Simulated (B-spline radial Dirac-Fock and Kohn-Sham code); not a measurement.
**Magnetic form factor of the 5f shell of Md**

System: the free mendelevium atom in the configuration [Rn] 5f12 7s2 7p1 (not the ground configuration).

Level of theory: Dirac-Fock orbitals of the configuration average with a finite nucleus; a radial finite-basis atomic code. ⟨j_K⟩ is the integral of the 5f radial density with the spherical Bessel function j_K(4πsr), s = sin θ/λ.

```csv
s (Å⁻¹),⟨j0⟩,⟨j2⟩,⟨j4⟩,⟨j6⟩
0,1.0000,0.0000,0.0000,0.0000
0.05,0.9768,0.0092,0.0000,0.0000
0.1,0.9111,0.0347,0.0006,0.0000
0.15,0.8128,0.0710,0.0028,0.0001
0.2,0.6950,0.1110,0.0076,0.0004
0.25,0.5706,0.1487,0.0154,0.0013
0.3,0.4500,0.1794,0.0260,0.0029
0.35,0.3403,0.2010,0.0386,0.0056
0.4,0.2454,0.2127,0.0521,0.0093
0.45,0.1671,0.2152,0.0656,0.0141
0.5,0.1050,0.2099,0.0780,0.0196
0.6,0.0240,0.1825,0.0973,0.0320
0.7,-0.0130,0.1437,0.1073,0.0443
0.8,-0.0224,0.1034,0.1082,0.0549
0.9,-0.0169,0.0678,0.1018,0.0625
1,-0.0054,0.0395,0.0905,0.0667
1.1,0.0067,0.0192,0.0764,0.0677
1.2,0.0166,0.0060,0.0616,0.0658
1.4,0.0271,-0.0042,0.0347,0.0559
1.6,0.0268,-0.0024,0.0154,0.0422
```

Radial moments of the shell: ⟨r²⟩ = 1.276, ⟨r⁴⟩ = 3.316, ⟨r⁶⟩ = 16.90 in powers of bohr.

Values without a named source are computed, but for edge energies of neutral atoms, which are taken from tables.
